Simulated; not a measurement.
`C[Se]BCl`, relaxed with RKS PBE0-D4/def2-TZVP from a PBE-D4/def2-SVP geometry. The force threshold is 0.005 eV/Å; the program also tests the step.

Total charge 0; spin multiplicity 1.

Start:

```xyz
8

C     0.578    0.428    1.174
Se    0.981   -0.696   -0.397
B    -0.670   -0.497   -1.356
Cl   -0.889   -1.327   -2.894
H     1.538    0.617    1.687
H     0.132    1.385    0.850
H    -0.109   -0.108    1.854
H    -1.561    0.198   -0.918
```

Problem. By how much does the energy fall, and how many steps does the optimiser take? (An estimate is asked.)

Solution. The calculation gave: 0.87 kcal/mol, in 27 steps, 7 of them rejected.

Problem. Which bonds change most? (Best estimate.)

Solution. Computed: C1–Se2 from 1.974 to 1.951 Å; B3–H8 from 1.212 to 1.191 Å; C1–H5 from 1.105 to 1.088 Å; C1–H7 from 1.105 to 1.088 Å.

Problem. Give the relaxed structure. (Best estimate.)

Solution. The program gave:
```xyz
8

C     0.535    0.360    1.213
Se    0.751   -0.978   -0.192
B    -0.613   -0.415   -1.394
Cl   -0.872   -1.294   -2.880
H     1.467    0.911    1.314
H    -0.273    1.034    0.938
H     0.300   -0.149    2.145
H    -1.295    0.530   -1.145
```

Wall times of runs on this molecule (8 atoms): PBE0-D4/def2-SVP single point, 1.1 s; PBE0-D4/def2-TZVP relaxation, 76 s; PBE0-D4/def2-TZVP vibrational analysis, 91 s. They ran on 4 threads of Arm Neoverse V1. The hosts were shared, so the times are rough. The program was a development build.
